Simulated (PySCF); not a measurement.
**A survey of ¹⁹F NMR shifts**

PySCF 2.14.0 with density-fitted response routines calculation with GFN2-xTB geometry and shielding tensors at PBE0/pcSseg-1 (GIAO); no relativistic terms, no solvent, one conformer, one averaged value for each set of equivalent atoms.

Shieldings were converted by a linear fit to measured shifts: ¹⁹F (scatter 6.0 ppm rms, 7.0 ppm with the 5 outliers that the fit left out vs CFCl3, solution or neat liquid, with a term for F on sp3 carbon). Occasional misses reach two or three times the rms, and more in compound classes unlike the fitted ones.

Q: Give the ¹⁹F shifts of `CC(C)C[SiH2]O/C=C/F`, `C[SiH2]CC(F)(F)CF`, `CCOCC(F)(F)OC`, `F/C([SiH3])=P/CCC(F)(F)F`.

A: 
| compound | environment | δ (ppm) |
| --- | --- | --- |
| CC(C)C[SiH2]O/C=C/F | vinylic fluorine | -183.9 |
| [CH3:1][SiH2:2][CH2:3][C:4]([F:5])([F:6])[CH2:7][F:8] | F5/6: fluorine of a CF2 group (×2) | -90.7 |
| [CH3:1][SiH2:2][CH2:3][C:4]([F:5])([F:6])[CH2:7][F:8] | F8: fluorine on an sp3 carbon | -228.3 |
| CCOCC(F)(F)OC | fluorine of a CF2 group (×2) | -86.2 |
| [F:1]/[C:2]([SiH3:3])=[P:4]/[CH2:5][CH2:6][C:7]([F:8])([F:9])[F:10] | F1: fluorine bonded to C | -36.7 |
| [F:1]/[C:2]([SiH3:3])=[P:4]/[CH2:5][CH2:6][C:7]([F:8])([F:9])[F:10] | F8/9/10: fluorine of a CF3 group (×3) | -62.7 |

Run times: 4 timed runs behind this (PBE0/pcSseg-1 NMR shielding; inputs of 17 to 22 atoms) took 62 s to 2 min of wall time each, on one thread of Arm Neoverse N1 (where recorded). Some hosts were shared with other jobs.
